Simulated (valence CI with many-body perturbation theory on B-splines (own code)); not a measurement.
Results of a calculation; reference values are marked as such.
**Basis-set convergence for Ra XXVI**

Method: relativistic CI+MBPT: three valence electrons over a frozen Dirac-Fock core [Kr] 4d10 4f14, radial functions for each j: 9 s, 9 p, 8 d, 6 f, 3 g, 1 h, with the one-electron correlation potential Σ1, the two-electron term Σ2, the three-electron term Σ3, Breit, model QED; selected CI, second order for the rest, scaled by the run's own slope (own B-spline code, finite nucleus).

No measured levels were compared; by estimate levels hold to about 250 cm⁻¹ or 0.2 % of their energy and the worst to 1 %, as in measured heavy ions of charge 2 to 7. The list stops below the first excitations out of the core.

The reference run has the lowest level (5s^2 5p1/2) J=1/2 and an ionisation energy of 754.207 eV. Its largest variational space holds 4345 state functions.

Levels are named by their leading jj configuration (3d3/2^4 stands for four electrons in 3d with j = 3/2), which in mixed levels can hold well under half, so a name can repeat and another be missing. Letters in brackets count levels of one name in rising energy.

Changed runs:
A. basis 6 s, 6 p, 5 d, 3 f, 1 g
B. basis 5 s, 5 p, 4 d, 2 f

Excitation energies of the reference run in cm⁻¹, and shifts in cm⁻¹:

```csv
Level,Reference,A,B
(5s^2 5p3/2) J=3/2,416976,-39,-69
(5s 5p1/2^2) J=1/2,470507,-30,-40
(5s 5p1/2 5p3/2) J=3/2 [a],829759,-188,-482
(5s 5p1/2 5p3/2) J=5/2,867403,-85,-139
(5s 5p1/2 5p3/2) J=3/2 [b],917453,+11,+155
(5s 5p1/2 5p3/2) J=1/2,925633,+24,+150
Ionisation energy (eV),754.207,-0.025,-0.062
```

Cost: 3 timed runs behind this needed 71 s to 1.7 min of wall time each, on one thread of Arm Neoverse V1. The hosts were shared with other jobs.
